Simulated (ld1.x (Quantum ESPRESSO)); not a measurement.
**Debugging a pseudopotential input (Ac (Z = 89), ld1.x (Quantum ESPRESSO) 7.5)**

Command:

```bash
ld1.x < Ac.in > Ac.out
```

Input:

```
&input
   title='Ac', zed=89., rel=1, dft='PBE', iswitch=3,
   config='[Rn] 5f-2 6d1 7s2 7p0',
   nld=4, rlderiv=3.70, eminld=-5.0, emaxld=5.0, deld=0.02
 /
 &inputp
   pseudotype=2, lpaw=.true., tm=.true., lloc=-2, rcloc=3.30,
   nlcc=.true., new_core_ps=.true.,
   which_augfun='PSQ', rmatch_augfun_nc=.true.,
   file_pseudopw='Ac.UPF', file_wfcaegen='ae.wfc', file_wfcncgen='nc.wfc', file_beta='beta', file_chi='chi', file_wfcusgen='us.wfc'
 /
7
6S  1  0   2.00   0.00  2.60  2.75  0.0
7S  2  0   2.00   0.00  2.60  2.75  0.0
6P  2  1   6.00   0.00  2.85  3.40  0.0
7P  3  1   0.00   0.00  2.85  3.40  0.0
6D  3  2   1.00   0.00  1.95  2.65  0.0
6D  3  2   0.00   4.15  1.95  2.65  0.0
5F  4  3  -2.00  -0.20  2.05  2.75  0.0
 &test
   configts(1)='6s2 6p6 6d1 7s2 7p0'
 /
```

This is an input that runs to its end, with one change: pseudotype changed from 3 to 2.

Task: How does the run end?

Result: The program refuses the input: "ld1_readin: PSQ requires pseudotype=3".

```
Program LD1 v.7.5

 %%%%%%%%%%%%%%%%%%%%%%%%%%%%%%%%%%%%%%%%%%%%%%%%%%%%%%%%%%%%%%%%%%%%%%%%%%%%%%
     Error in routine ld1_readin (1):
     PSQ requires pseudotype=3
 %%%%%%%%%%%%%%%%%%%%%%%%%%%%%%%%%%%%%%%%%%%%%%%%%%%%%%%%%%%%%%%%%%%%%%%%%%%%%%

     stopping ...
```
